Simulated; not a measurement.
`C[O][Ga]([CH3])[SH]` + H₂S → `C[O][Ga]([SH])[SH]` + CH₄  (ligand exchange at a Ga–C bond)

Calculated with an electronic-structure code (gas phase, PBE0-D4/def2-TZVP geometries, no zero-point term in ΔE). CCSD(T)/CBS adds triple-zeta CCSD(T) − MP2 to the extrapolated MP2 energy (def2 sets, frozen cores). This one scheme is used for every species. For Ga outer-core shells are correlated without core-valence functions, which leaves a few kJ/mol of doubt a bond. Scalar relativity is left out up to krypton. Each species was taken in one conformer, which may not be the lowest.

| level | ΔE (kcal/mol) |
| --- | --- |
| HF/def2-QZVPP | -24.9 |
| SCS-MP2/def2-QZVPP | -23.5 |

Question: What does CCSD(T)/CBS give? (An estimate is asked.)

Answer: the program gave: -22.9 kcal/mol. The listed levels differ from it by -2.0, -0.6 kcal/mol.

Largest T1 diagnostic among the species: 0.013.

In def2-TZVPP, CCSD(T) changes the Hartree–Fock value by +2.1 kcal/mol (the triples alone add −0.2 kcal/mol) and MP2 changes it by +1.3 kcal/mol.

CCSD(T)/CBS has its own doubt, a few kJ/mol and more with outer-core shells, so smaller differences from it don't rank the levels.

Wall-clock times of runs on species here: CCSD(T)/def2-QZVPP single point (3 runs), 4.8 s to 5.4 min each. They ran on 2 threads (processor not recorded), plus one NVIDIA H100 GPU for one of the runs. Some shared GPUs; development build.
